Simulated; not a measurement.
Input (B3LYP-D3(BJ)/def2-TZVP):

Input:
```yaml
crystal:
  periodic: [false, false, false]
  atoms:
    - {symbol: Sn, position_ang: [0.00768170, -0.00413329, -2.02602721]}
    - {symbol: H, position_ang: [0.35191712, 0.03829934, 0.97626945]}
    - {symbol: H, position_ang: [-0.36508041, -0.00738870, 1.01379887]}
basis:
  gaussian:
    orbitals: def2-TZVP
hamiltonian:
  xc: b3lyp
  dispersion: d3bj
total_charge: 2
relax: {f_tol: 0.002, max_steps: 150}
```

End of the output:

```
reference -5843.26997746 eV, -214.7362109609 hartree; 11, 11 occupied and 51, 51 virtual orbitals, 520 factors
relax step   5: F+E_penalty+E_count = -5843.32599233 eV  Δ(F+E_penalty+E_count) = -5.550e-5 eV  max|allowed force component| = 1.262e-1 eV/Å  Δτ_max = 0.0655 Å  (23 SCF iters, accepted)
these checks for a lower state are left out or cut short: starts, cluster_reference, orbital_swaps, neighbouring_geometries, increment
integrals: 0.01 GiB planned
520 factors; their error is unknown
mean field: 0.13 GiB planned
mean field -5843.27298828 eV, -214.7363216066 hartree, gradient 1.2e-5 eV, S^2 0.000000; 0 other end points of the search recorded, 0 dependent functions left out
the calculation of the forces begins
reference -5843.27316974 eV, -214.7363282751 hartree; 11, 11 occupied and 51, 51 virtual orbitals, 520 factors
relax step   6: F+E_penalty+E_count = -5843.32901863 eV  Δ(F+E_penalty+E_count) = -3.026e-3 eV  max|allowed force component| = 1.649e-2 eV/Å  Δτ_max = 0.0312 Å  (24 SCF iters, accepted)
these checks for a lower state are left out or cut short: starts, cluster_reference, orbital_swaps, neighbouring_geometries, increment
integrals: 0.01 GiB planned
520 factors; their error is unknown
mean field: 0.13 GiB planned
mean field -5843.27298159 eV, -214.7363213609 hartree, gradient 5.4e-5 eV, S^2 0.000000; 0 other end points of the search recorded, 0 dependent functions left out
the calculation of the forces begins
reference -5843.27316307 eV, -214.7363280302 hartree; 11, 11 occupied and 51, 51 virtual orbitals, 520 factors
relax step   7: F+E_penalty+E_count = -5843.32902562 eV  Δ(F+E_penalty+E_count) = -6.996e-6 eV  max|allowed force component| = 1.045e-3 eV/Å  Δτ_max = 0.0015 Å  (22 SCF iters, accepted)
integrals: 0.01 GiB planned
520 factors; their error is unknown
mean field: 0.13 GiB planned
mean field evaluation 64: about -5843.1977 eV, gradient 1.5e0 eV
mean field -5843.27298159 eV, -214.7363213609 hartree, gradient 5.4e-5 eV, S^2 0.000000; 1 other end points of the search recorded, 0 dependent functions left out
the calculation of the forces begins
reference -5843.27316307 eV, -214.7363280302 hartree; 11, 11 occupied and 51, 51 virtual orbitals, 520 factors
Total energy: -5843.32920710 eV, -214.7383876102 hartree
Atom 0 at     0.001519    -0.001919    -1.641598 Å, force     0.000057     0.000004     0.000031 eV/Å
Atom 1 at     0.383005     0.039120     0.803666 Å, force    -0.001045    -0.000068    -0.000198 eV/Å
Atom 2 at    -0.390005    -0.010423     0.801973 Å, force     0.000988     0.000064     0.000167 eV/Å
Dipole moment:    -0.000572     0.002032     0.304859 e Å
```
